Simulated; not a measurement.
Results of a calculation; reference values are marked as such.
Exchange energies: the exact (Fock) value of the Kohn-Sham orbitals and density-functional approximations, as 100 (|E| - |E exact|)/|E exact|, negative where the magnitude is too small. Species: In2+ [Kr] 4d10 5s1; Ag [Kr] 4d10 5s1. Code: a radial shooting solver on a logarithmic mesh with Libxc functionals. Model: non-relativistic Kohn-Sham, exchange-only LDA, spin-polarised, spherical densities, point nucleus. Every spin shell is full or empty, so the densities are truly spherical. Functionals are evaluated on that one density, not self-consistently.

functional           In2+        Ag
exact (hartree)  -153.215  -143.705
LDA                 -4.89     -4.91
PBE                 -0.42     -0.37
revPBE              -0.28     -0.22
AM05                -4.55     -4.56
SOGGA               -2.29     -2.27
B86b                0.00     +0.06
SCAN                +0.18     +0.22
r2SCAN              -0.09     -0.05
TASK                -2.23     -2.25

Cost: of two timed runs behind this, the shorter took 0.29 s of wall time and the longer 0.32 s, on one thread (processor not recorded).
